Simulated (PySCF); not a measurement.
C3H7Si, SMILES C1C[SiH]C1 (connectivity only; charge and spin as stated), charge +1, multiplicity 1. Atoms are numbered in the order given.

```xyz
11

C      1.2994     0.0044     0.0000
C      0.3217    -0.0028     1.2313
Si    -1.0386     0.0008     0.0000
C      0.3217    -0.0028    -1.2313
H      1.9357     0.9008     0.0000
H      1.9512    -0.8807     0.0000
H      0.3822    -0.8897     1.8900
H      0.3813     0.8735     1.9038
H     -2.5298     0.0094     0.0000
H      0.3813     0.8735    -1.9038
H      0.3822    -0.8897    -1.8900
```
Charge +1, spin multiplicity 1.

Coordinates come from a r2SCAN-D4/def2-SVP optimisation. A frequency run showed that this geometry is not a minimum. The spin state was assumed, not searched. The isomer is the one that the SMILES or the coordinates give; other isomers of the formula were not compared.

Calculation: PBE0/def2-TZVP run with PySCF.

ESP charges are fitted to the potential on shells at 1.4 to 2.0 van der Waals radii. Atomic charges (e):

```
atom  Löwdin  meta-Löwdin  Mulliken  ESP fit    IAO
----  ------  -----------  --------  -------  -----
C1     -0.22        -0.20     -0.17     0.28  -0.27
C2     -0.32        -0.46     -0.37    -0.60  -0.57
Si3     0.81         1.06      0.60     0.95   1.21
C4     -0.32        -0.46     -0.37    -0.60  -0.57
H5      0.16         0.16      0.18     0.05   0.19
H6      0.16         0.16      0.18     0.06   0.19
H7      0.18         0.19      0.21     0.22   0.22
H8      0.18         0.19      0.21     0.22   0.22
H9      0.01         0.00      0.10    -0.02  -0.03
H10     0.18         0.19      0.21     0.22   0.22
H11     0.18         0.19      0.21     0.22   0.22
```

Task: Give the Mayer and Wiberg (Löwdin basis) orders of the bonds. (An estimate is asked for; the answer gives what the named calculation found.)

Result: 
```json
[
 {"bond": "C1–C2", "Mayer": "0.92", "Wiberg": "1.16"},
 {"bond": "C2–Si3", "Mayer": "1.12", "Wiberg": "1.24"},
 {"bond": "C1–C4", "Mayer": "0.92", "Wiberg": "1.16"},
 {"bond": "Si3–C4", "Mayer": "1.12", "Wiberg": "1.24"},
 {"bond": "C1–H5", "Mayer": "0.95", "Wiberg": "0.85"},
 {"bond": "C1–H6", "Mayer": "0.95", "Wiberg": "0.85"},
 {"bond": "C2–H7", "Mayer": "0.90", "Wiberg": "0.83"},
 {"bond": "C2–H8", "Mayer": "0.90", "Wiberg": "0.83"},
 {"bond": "Si3–H9", "Mayer": "0.91", "Wiberg": "0.93"},
 {"bond": "C4–H10", "Mayer": "0.90", "Wiberg": "0.83"},
 {"bond": "C4–H11", "Mayer": "0.90", "Wiberg": "0.83"}
]
```
